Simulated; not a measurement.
**One arrangement of a pair**

The pair of CHCl3 (SMILES ClC(Cl)Cl, atoms 1–5) and C3H9Al (SMILES C[Al](C)C, atoms 6–18), both closed shells, in one local arrangement (a lower one may exist), relaxed at PBE0-D4/def2-TZVP:

```csv
atom,x (Å),y (Å),z (Å)
Cl1,-0.0591,-1.1640,-1.6451
C2,0.1909,0.0625,-2.9120
Cl3,-0.8123,1.4673,-2.6318
Cl4,1.8845,0.4813,-3.0455
H5,-0.1214,-0.4020,-3.8416
C6,-1.8878,0.6916,0.8935
Al7,-0.0781,-0.0708,0.9040
C8,0.1571,-1.9009,1.5857
C9,1.4861,1.0958,0.6937
H10,-2.2532,0.7996,1.9220
H11,-2.6052,0.0452,0.3779
H12,-1.9345,1.6802,0.4292
H13,-0.6600,-2.5726,1.3040
H14,0.1739,-1.8818,2.6824
H15,1.0976,-2.3598,1.2667
H16,1.3168,1.9093,-0.0176
H17,2.3814,0.5528,0.3783
H18,1.7235,1.5661,1.6560
```

Basis: def2-TZVPPD, with def2-QZVPPD for the basis limit; cores frozen in the correlated methods. B3LYP uses VWN-RPA correlation. Extrapolation: Hartree–Fock as exp(−7.88 √X), correlation as X^−2.97. Interaction energies count from these two fragments, frozen as in the pair, with the counterpoise correction; negative means bound.

Task: What is the interaction energy by CCSD(T) at an estimated basis limit (MP2 extrapolated from triple and quadruple zeta, plus CCSD(T) − MP2 in triple zeta)? (Judge from chemistry; the value comes from the calculation.)

Result: Computed: -26.7 kJ/mol. Hartree–Fock alone gives 6.1 kJ/mol at the basis limit, so without correlation the pair would not bind at this distance. It counts from the two fragments frozen as in the pair.

The same quantity by other methods in triple zeta, and each one's difference from that estimate:
| method | E_int (kJ/mol) | difference |
| --- | --- | --- |
| PBE-D4 | -27.7 | -1.0 |
| revPBE-D4 | -26.3 | 0.4 |
| BLYP-D4 | -24.7 | 2.0 |
| r2SCAN-D4 | -28.0 | -1.3 |
| B97M-V | -25.3 | 1.4 |
| PBE0-D4 | -27.8 | -1.1 |
| B3LYP-D4 | -25.9 | 0.8 |
| HSE06-D4 | -27.2 | -0.5 |
| wB97X-V | -26.7 | 0.0 |
| wB97M-V | -28.8 | -2.1 |
| B2PLYP | -10.4 | 16.3 |
| HF | 6.6 | 33.3 |
| MP2 | -25.7 | 1.1 |
| CCSD | -17.8 | 9.0 |
| CCSD(T) | -22.6 | 4.2 |
Differences are method less estimate.

Task: Which atoms make the shortest contact between the fragments?

Result: Cl1 and Al7, 2.77 Å apart.

Energy to bend the free fragments (PBE0-D4 minima) into their shapes in the pair, CCSD(T)/def2-TZVPPD: CHCl3 0.6 kJ/mol; C3H9Al 2.9 kJ/mol. This must be added to the interaction energy to get the binding energy from relaxed fragments.

Basis-set superposition shift (counterpoise-corrected less uncorrected): CCSD(T) 8.2; MP2 7.8; HF 0.9; PBE0-D4 1.0; wB97M-V 1.0 kJ/mol.

No T1 diagnostic of these runs exceeds 0.010.

For scale, one of the runs: CCSD(T)/def2-TZVPPD, 519 basis functions (an equivalent command: `dft run in.yaml --threads 4 --backend cuda`). Hardware: 4 CPU threads and a share of one NVIDIA H100, shared host. Wall time 43 s; peak host memory 3 GiB.
